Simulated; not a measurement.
Input (B3LYP/def2-TZVPD):

Input:
```yaml
crystal:
  periodic: [false, false, false]
  atoms:
    - {symbol: Zn, position_ang: [0.29259555, -0.11009068, -0.18130292]}
    - {symbol: F, position_ang: [-0.68410736, 1.40534720, -0.75680500]}
    - {symbol: F, position_ang: [-0.29121115, -1.03837828, 1.36114807]}
basis:
  gaussian:
    orbitals: def2-TZVPD
hamiltonian:
  xc: {name: B3LYP}
total_charge: -1
magnetization: {spin_polarized: true, initial_magnetization: 1}
output: {forces: true}
```

End of the output:

```
integrals: 0.05 GiB planned
931 factors; their error is unknown
mean field: 0.63 GiB planned
mean field evaluation 1: about -53857.7879 eV, gradient 3.1e1 eV
mean field evaluation 2: about -53853.9247 eV, gradient 5.9e1 eV
mean field evaluation 4: about -53860.1066 eV, gradient 6.7e-1 eV
mean field evaluation 8: about -53860.1086 eV, gradient 4.5e-2 eV
mean field evaluation 16: about -53860.1942 eV, gradient 1.7e-5 eV
mean field -53860.19422978 eV, -1979.3256301935 hartree, gradient 1.5e-5 eV, S^2 0.751292; 0 other end points of the search recorded, 0 dependent functions left out
the calculation of the forces begins
reference -53860.19446952 eV, -1979.3256390040 hartree; 25, 24 occupied and 106, 107 virtual orbitals, 931 factors
Total energy: -53860.19446952 eV, -1979.3256390040 hartree
Atom 0 at     0.292596    -0.110091    -0.181303 Å, force    -0.006335     0.002384     0.003926 eV/Å
Atom 1 at    -0.684107     1.405347    -0.756805 Å, force     0.000003     0.018490    -0.019021 eV/Å
Atom 2 at    -0.291211    -1.038378     1.361148 Å, force     0.006332    -0.020874     0.015096 eV/Å
Dipole moment:     0.212307    -0.079882    -0.131553 e Å
```

The spin state was set by rule; other spins were not relaxed.
